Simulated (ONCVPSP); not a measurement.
Logarithmic derivatives: Sc (Z = 21), ONCV

```json
{
 "Element": "scandium (Sc)",
 "Generator": "ONCVPSP 4.0.1",
 "Type": "optimised norm-conserving Vanderbilt (ONCV)",
 "Functional": "PBE",
 "Relativity": "scalar-relativistic",
 "Frozen core": "[Ne]",
 "Valence charge": "11",
 "Reference configuration": "3s2 3p6 3d1 4s2",
 "Partial waves": "3s+4s: rc 1.70 bohr, ncon 5, nbas 9, qcut 7.6 1/bohr, 2 projectors; 3p: rc 1.05 bohr, ncon 4, nbas 7, qcut 7.4 1/bohr, 2 projectors, debl 1.9 Ha; 3d: rc 2.10 bohr, ncon 4, nbas 9, qcut 8 1/bohr, 2 projectors, debl 0.5 Ha",
 "Local potential": "polynomial inside 0.75 bohr (lpopt 5, dvloc0 0 Ha)",
 "Core correction": "none"
}
```

The phase is arctan(r·R′/R) of the radial function R(r), unwrapped; energies in Ha, scanned from -4 to 5 Ha. A pole is an energy at which the radial function vanishes at the test radius. The pseudo phase is shifted by a multiple of π to meet the all-electron one at the reference energy, and phase errors are pseudo minus all-electron; the curves can meet again beyond the range given. Levels narrower than the energy grid can be missing from the lists of poles.

```tsv
channel	radius (bohr)	reference energy (Ha)	poles, all-electron	poles, pseudo	unbroken range about the reference energy with phases within 0.05 rad	phase error 1 Ha above the reference energy (rad)
s	1.73	-0.15	-1.58	-1.58	the whole range	-0.000
p	1.06	-1.24	3.73	3.72	the whole range	-0.000
d	2.13	-0.12	0.26, 3.93	0.26, 3.69	below 4.3	-0.001
```

Phases in the s channel:

| E (Ha) | all-electron | pseudo |
| --- | --- | --- |
| -3.98 | 1.197 | 1.197 |
| -3.74 | 1.158 | 1.158 |
| -3.50 | 1.104 | 1.104 |
| -3.26 | 1.022 | 1.022 |
| -3.02 | 0.884 | 0.884 |
| -2.78 | 0.605 | 0.605 |
| -2.54 | -0.027 | -0.027 |
| -2.30 | -0.842 | -0.842 |
| -2.06 | -1.263 | -1.263 |
| -1.82 | -1.458 | -1.458 |
| -1.58 | -1.570 | -1.570 |
| -1.34 | -1.647 | -1.647 |
| -1.10 | -1.707 | -1.707 |
| -0.86 | -1.760 | -1.760 |
| -0.62 | -1.811 | -1.811 |
| -0.38 | -1.865 | -1.865 |
| -0.14 | -1.925 | -1.925 |
| 0.10 | -1.998 | -1.998 |
| 0.34 | -2.092 | -2.092 |
| 0.58 | -2.220 | -2.220 |
| 0.82 | -2.402 | -2.403 |
| 1.06 | -2.671 | -2.672 |
| 1.30 | -3.039 | -3.041 |
| 1.54 | -3.445 | -3.448 |
| 1.78 | -3.783 | -3.787 |
| 2.02 | -4.019 | -4.023 |
| 2.26 | -4.178 | -4.182 |
| 2.50 | -4.289 | -4.293 |
| 2.74 | -4.369 | -4.373 |
| 2.98 | -4.429 | -4.433 |
| 3.22 | -4.476 | -4.480 |
| 3.46 | -4.514 | -4.519 |
| 3.70 | -4.546 | -4.551 |
| 3.94 | -4.572 | -4.578 |
| 4.18 | -4.595 | -4.601 |
| 4.42 | -4.615 | -4.622 |
| 4.66 | -4.633 | -4.642 |
| 4.90 | -4.649 | -4.660 |

Timing: the ONCVPSP run behind this took 4.5 s of wall time on one thread (processor not recorded).
